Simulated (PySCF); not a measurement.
Species: C₄H₇F₃O₂.
Cartesian coordinates in Å at the PBE0-D3(BJ)/def2-SVP level; atoms count from 1:
```xyz
16
C4H7F3O2 angstrom
C      1.805    1.209   -0.791
O      1.481    0.290    0.236
C      0.300   -0.350    0.127
C      0.108   -1.267    1.305
F      0.273   -1.102   -1.035
O     -0.711    0.617   -0.004
C     -1.968    0.217   -0.329
F     -2.569    1.245   -0.926
F     -2.672   -0.074    0.786
H      2.812    1.579   -0.564
H      1.097    2.051   -0.809
H      1.811    0.715   -1.775
H      0.959   -1.956    1.360
H      0.062   -0.667    2.222
H     -0.823   -1.837    1.201
H     -1.979   -0.663   -0.992
```

Method: PySCF 2.14.0, PBE0-D3(BJ)/def2-SVP geometry optimisation, gas phase.

Masses are those of the commonest isotopes; rigid-rotor values at the optimised geometry. The values belong to one conformer with, in the numbering `[CH3:1][O:2][C@:3]([CH3:4])([F:5])[O:6][CH:7]([F:8])[F:9]`, C1–O2–C3–C4 -179°, O2–C3–O6–C7 170°, C3–O6–C7–F8 -154°.

Task: What are A, B and C (GHz)?

Result: Ia = 200.51, Ib = 431.44, Ic = 518.43 u·Å²; 505379 MHz·u·Å²/I gives 2520, 1171 and 974.8 MHz, that is A = 2.5205, B = 1.1714, C = 0.9748 GHz.

Task: What kind of rotor is it?

Result: An asymmetric top: κ = (2 × 1171 − 2520 − 974.8)/(2520 − 974.8) = -0.75.

Task: Is it planar, by Δ = Ic − Ia − Ib?

Result: Not planar: Δ = Ic − Ia − Ib = -113.51 u·Å². For a rigid frame Δ = −2 Σ m c², so Σ m c² = 56.75 u·Å² lies off the ab plane: 5.58 from hydrogen and 51.17 from heavier atoms. The atom farthest from that plane is 1.40 Å away.

Task: Give the other two planar moments, Paa and Pbb, and the rms extents of the mass along the axes.

Result: Paa = Σ m a² = (Ib + Ic − Ia)/2 = 374.68 and Pbb = Σ m b² = (Ia + Ic − Ib)/2 = 143.75 u·Å². With the mass M = 144.04 u, the rms extents √(P/M) along a, b and c are 1.61, 1.00, 0.63 Å.

Task: List the rotational levels J(Ka,Kc) to J = 2 (MHz).

Result: Above 0(0,0):
J = 1: 1(0,1) 2146, 1(1,1) 3495, 1(1,0) 3692
J = 2: 2(0,2) 6419, 2(1,2) 7591, 2(1,1) 8181, 2(2,1) 12228, 2(2,0) 12248

Task: Which types of transition are allowed, and where do some lines up to J = 3 fall?

Result: The dipole components are |μa| = 1.31 D, |μb| = 0.32 D, |μc| = 0.60 D. The squared components, which scale the intensities, stand as 1.00 : 0.06 : 0.21 (a : b : c). Some lines, for components of 0.1 D or more:

| type | branch | J(Ka,Kc) | MHz | lower level (cm⁻¹) |
| --- | --- | --- | --- | --- |
| c | Q | 2(1,2) ← 2(0,2) | 1172 | 0.214 |
| c | Q | 1(1,1) ← 1(0,1) | 1349 | 0.072 |
| a | R | 1(0,1) ← 0(0,0) | 2146 | 0.000 |
| b | R | 3(1,2) ← 2(2,1) | 2673 | 0.408 |
| c | R | 1(1,0) ← 0(0,0) | 3692 | 0.000 |
| c | Q | 2(2,1) ← 2(1,1) | 4047 | 0.273 |
| a | R | 2(1,2) ← 1(1,1) | 4096 | 0.117 |
| b | Q | 2(2,1) ← 2(1,2) | 4637 | 0.253 |
| b | R | 3(0,3) ← 2(1,2) | 5188 | 0.253 |
| b | R | 2(1,2) ← 1(0,1) | 5445 | 0.072 |
| a | R | 3(2,1) ← 2(2,0) | 6517 | 0.409 |
| b | Q | 3(3,1) ← 3(2,2) | 7249 | 0.623 |
| c | R | 3(1,2) ← 2(0,2) | 8483 | 0.214 |
| b | R | 2(2,1) ← 1(1,0) | 8536 | 0.123 |
| c | R | 2(2,1) ← 1(1,1) | 8733 | 0.117 |
| b | R | 2(2,0) ← 1(1,1) | 8753 | 0.117 |
| b | R | 3(3,1) ← 2(2,0) | 13668 | 0.409 |
| c | R | 3(3,0) ← 2(2,0) | 13669 | 0.409 |
| c | R | 3(3,1) ← 2(2,1) | 13687 | 0.408 |

Task: Estimate the classical rotational partition function at 50 K, 298.15 K and 500 K.

Result: Point group C1, symmetry number σ = 1; q = (√π/σ)·√((kT/h)³/(ABC)), k/h = 20836.6 MHz/K: 35100 at 50 K, 512000 at 298.15 K, 1110000 at 500 K.

Stationary, but not proved a minimum. Zero-point vibration and centrifugal distortion are left out. A rigid rotor knows nothing of internal rotation, which can split or shift real lines.

Timing: the PBE0-D3(BJ)/def2-SVP geometry optimisation behind this (16 atoms in its input) needed 2.5 min of wall time on one thread of Intel Xeon Platinum 8488C, with a peak memory of 0.68 GiB. The host was shared, so the time is rough.
